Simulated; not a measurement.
A set of 12 reactions (group exchange), with CCSD(T)/CBS values in kJ/mol:

```
                                                                                      reaction     ΔE
                             `[F][SnH2][AsH2]` + `C=C(N)OC` → `C=[C](N)[SnH2][F]` + `CO[AsH2]`   64.8
                                                    `CSCS` + `[GaH3]` → `S[CH2][GaH2]` + CH₃SH  -46.5
                      `C=CO[SiH2][SiH3]` + `F[SiH](F)Cl` → `C=C[Si](F)(F)Cl` + `O[SiH2][SiH3]`  -76.3
                                                         `OBS` + `C[SiH3]` → `[SiH3]CBS` + H₂O   98.6
       `CO[Si](Cl)(Cl)[SeH]` + `[NH]1[AlH][SiH2]1` → `[SeH][SiH]1[NH][AlH]1` + `CO[SiH](Cl)Cl`  -21.9
                                    `NC[S][GeH3]` + `FC1CC1` → `F[C@H]1C[C@@H]1[GeH3]` + `NCS`   64.6
                                 `[F][AlH][CH](F)[SiH3]` + `BO` → `OBC(F)[SiH3]` + `[F][AlH2]`  -18.3
                                             `C=CC(C)S` + `OC(F)BCl` → `CC(O)(F)BCl` + `C=CCS`  -11.9
                     `[F][Sn]([F])([Cl])[I]` + `CC(F)Br` → `[F][Sn]([F])([Cl])[Br]` + `CC(F)I`   10.3
                          `[OH][Al]([SH])[AlH][F]` + `C#C` → `C#[C][AlH][F]` + `[OH][AlH][SH]`  -50.9
`C[NH][GeH]([Cl])[O]C` + `[CH3][AlH][GeH3]` → `[CH3][AlH][GeH2][CH3]` + `C[NH][GeH]([OH])[Cl]`  -81.3
                                                       `FB[SeH]` + `BN=C` → `C=NB[SeH]` + `BF`   17.0
```

Isolated molecules relaxed with PBE0-D4/def2-TZVP; ΔE leaves out vibrations. CBS: MP2 limit from def2 TZ/QZ plus the TZ coupled-cluster correction, frozen cores. This one scheme is used for every species. DFT in def2-TZVPP. B3LYP here is the variant with VWN-RPA as its local correlation; programs differ in this. Elements past krypton have def2 core potentials. For As, Br, Ga, Ge, I, Se, Sn outer-core shells are correlated without core-valence functions, which leaves a few kJ/mol of doubt a bond. Scalar relativity is left out up to krypton. One conformer a species, not always the lowest. Close contacts that the SMILES don't draw, and that count in the energies: Ga···S 2.62 Å in `S[CH2][GaH2]`.

Give the mean, mean absolute and largest difference (level minus CCSD(T)/CBS, kJ/mol) for: PBE-D4, B2PLYP, PBE, r2SCAN, PBE0, B3LYP, HF/def2-TZVPP, MP2/def2-TZVPP, SCS-MP2/def2-TZVPP, HF/def2-QZVPP, MP2/def2-QZVPP, HF/CBS(def2), MP2/CBS(def2), CCSD/CBS(def2). (Best estimate.)

Computed: 
```tsv
level	mean	mean absolute	largest
PBE-D4	5.2	5.2	14.2
B2PLYP	2.2	4.0	13.0
PBE	5.2	5.8	13.4
r2SCAN	3.2	4.9	11.0
PBE0	4.6	5.6	15.2
B3LYP	4.4	6.0	17.8
HF/def2-TZVPP	4.1	10.1	24.3
MP2/def2-TZVPP	-1.7	3.1	-10.7
SCS-MP2/def2-TZVPP	-0.8	4.0	-11.6
HF/def2-QZVPP	4.1	10.1	24.1
MP2/def2-QZVPP	-1.6	2.9	-10.1
HF/CBS(def2)	4.1	10.2	24.0
MP2/CBS(def2)	-1.6	3.0	-9.5
CCSD/CBS(def2)	0.3	1.0	2.5
```

The largest T1 diagnostic in the set is 0.016, for `BN=C` (customary mark 0.02).

CCSD(T)/CBS is a level of theory with its own doubt, and the functionals carry their triple-zeta basis error, so these figures describe this set and don't rank the functionals.

Wall times of runs on species here (3 to 14 atoms): PBE-D4/def2-TZVPP single point (48 runs), 0.25 to 8.5 s each on 2 to 4 threads, plus one NVIDIA H100 GPU for 2 of the runs; PBE0-D4/def2-TZVPP single point (48 runs), 0.2 to 9.6 s each on 2 to 4 threads, plus one NVIDIA H100 GPU for 2 of the runs; CCSD(T)/def2-QZVPP single point (7 runs), 1.4 to 37 s each on 2 to 4 threads; PBE0-D4/def2-TZVP relaxation (48 runs), 0.8 s to 1.8 min each on 2 to 4 threads, plus one NVIDIA H100 GPU for 4 of the runs; CCSD(T)/def2-TZVPP single point (48 runs), 0.3 s to 7.6 min each on 2 to 4 threads, plus one NVIDIA H100 GPU for 5 of the runs; PBE0-D4/def2-TZVP vibrational analysis (38 runs), 0.8 s to 3.8 min each on 2 to 4 threads, plus one NVIDIA H100 GPU for one of the runs. They ran on various AMD EPYC, Arm Neoverse and Intel Xeon processors (where recorded). Some hosts and some GPUs were shared with other jobs. The program was a development build.
